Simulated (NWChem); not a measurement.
```
            SMILES   formula  geometry optimised at
-  ---------------  --------  ---------------------
A      CC(C)(Cl)Cl   C3H6Cl2          PBE0/def2-SVP
B             FCCl    CH2ClF          PBE0/def2-SVP
C  [Si](C)(C)(Cl)C  C3H9ClSi          PBE0/def2-SVP
D    ClC(Cl)(Br)Br   CBr2Cl2          PBE0/def2-SVP
```

Problem. Rank by dipole moment, lowest first, as NWChem gives it at B3LYP/3-21G.

Solution. D (0.70 D), B (2.08 D), A (2.74 D), C (3.21 D)
